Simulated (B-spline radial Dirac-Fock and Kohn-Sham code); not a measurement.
Level of theory: ΔSCF Dirac-Fock with Breit, self-energy and vacuum polarisation, finite nucleus, configuration average; a radial B-spline solver. Free neutral atoms.

Task: Order these X-ray lines by photon energy, lowest first.
A. No Kβ3
B. Fm Kβ3
C. Au Kα1
D. Po Kα2
E. Pt Kβ2'
F. Hf Kβ3

Result: F (62971.7 eV), C (68800.4 eV), D (76856.6 eV), E (77865.7 eV), B (135134.2 eV), A (141961.4 eV).

Values without a named source are computed, but for edge energies of neutral atoms, which are taken from tables.
